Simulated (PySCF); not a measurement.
**Ac²⁺ (actinium, charge +2) across methods**

[Rn] 5f1, 2F determinant (an excited configuration). Computed with PySCF 2.14 in cc-pVDZ-X2C, with scalar relativity by spin-free X2C-1e.

| method | E (hartree) | mean ε 6p α (eV) | mean ε 6p β (eV) | mean ε 5f α (eV) | Σ⟨r²⟩ (bohr²) | ⟨S²⟩ |
| --- | --- | --- | --- | --- | --- | --- |
| UHF | -25700.64037 | -35.927 | -35.255 | -13.430 | 58.99 | 0.752 |
| LDA | -25692.93 | -30.952 | -30.554 | -9.941 | 58.76 | 0.750 |
| r2SCAN | -25707.56 | -31.154 | -30.781 | -10.097 | 58.75 | 0.751 |
| PBE | -25707.95 | -30.738 | -30.308 | -9.986 | 58.79 | 0.751 |

Estimate the same row for PBE0.

E (hartree) = -25707.48; mean ε 6p α (eV) = -32.318; mean ε 6p β (eV) = -31.851; mean ε 5f α (eV) = -11.076; Σ⟨r²⟩ (bohr²) = 58.70; ⟨S²⟩ = 0.751.

Spin-orbit coupling, absent here, splits the open shell strongly.
